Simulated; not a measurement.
`C=[N][SbH2]` + `[SiH3]OCCS` → `S[CH2][SbH2]` + `C=NCO[SiH3]`  (redistribution)

Calculated with an electronic-structure code (gas phase, PBE0-D4/def2-TZVP geometries, no zero-point term in ΔE). CBS: MP2 limit from def2 TZ/QZ plus the TZ coupled-cluster correction, frozen cores. Elements past krypton have def2 core potentials. For Sb outer-core shells are correlated without core-valence functions, which leaves a few kJ/mol of doubt a bond. One conformer a species, not always the lowest.

```
       species  CCSD(T)/CBS(def2) energy (Eh)
 `C=[N][SbH2]`                     -335.12055
  `[SiH3]OCCS`                     -842.96717
`S[CH2][SbH2]`                     -678.82327
 `C=NCO[SiH3]`                     -499.26084
```

Q: Work out ΔE.

A: ΔE = (-678.82327) + (-499.26084) − (-335.12055) − (-842.96717) = 0.00361 Eh = +9.5 kJ/mol.

Largest T1 diagnostic among the species: 0.015.

In def2-TZVPP, CCSD(T) changes the Hartree–Fock value by −3.4 kJ/mol (the triples alone add +0.3 kJ/mol) and MP2 changes it by −4.2 kJ/mol.

Wall-clock times of runs on species here: PBE0-D4/def2-TZVP vibrational analysis (3 runs), 72 s to 4.7 min each. They ran on 2 to 4 threads of Arm Neoverse V1 (where recorded). Some shared hosts; development build.
